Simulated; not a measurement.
Species: C₂H₆FGe (charge 0, doublet). It need not be the lowest isomer of its formula. 
Structure (B3LYP-D3(BJ)/def2-TZVP minimum search):
```
Ge
F 1 1.7747
C 1 1.9795 2 103.83
H 3 1.0880 1 110.40 2 63.12
H 3 1.0897 4 109.52 1 -121.33
H 3 1.0919 4 109.37 5 -120.23
C 1 1.9795 2 103.83 3 -117.97
H 7 1.0880 1 110.40 2 -63.12
H 7 1.0897 8 109.52 1 121.33
H 7 1.0919 8 109.37 9 120.23
```
Charge 0, spin multiplicity 2.

Basis-set convergence of Hartree-Fock and CCSD correlation energies (hartree) with the program. Cores are frozen in the correlated levels unless marked. Open shells are spin-unrestricted. No spin-orbit coupling. Frozen are the shells of the preceding noble gas and the d and f shells that filled before the atom's block. Non-relativistic.

```json
[
 {"basis": "cc-pVDZ", "functions": "99", "E(HF)": "-2254.02719", "E(corr, CCSD)": "-0.60132"},
 {"basis": "cc-pVTZ", "functions": "217", "E(HF)": "-2254.16549", "E(corr, CCSD)": "-0.74400"},
 {"basis": "cc-pVQZ", "functions": "413", "E(HF)": "-2254.18421", "E(corr, CCSD)": "-0.79041"}
]
```

Extrapolating the two largest sets (X = 3 and 4) as X^-3: E(corr) = (64·(-0.79041) - 27·(-0.74400))/37 = -0.8243 Eh, an estimate of the basis-set limit. The largest set recovers 95.9 % of it, the smallest 73.0 %.
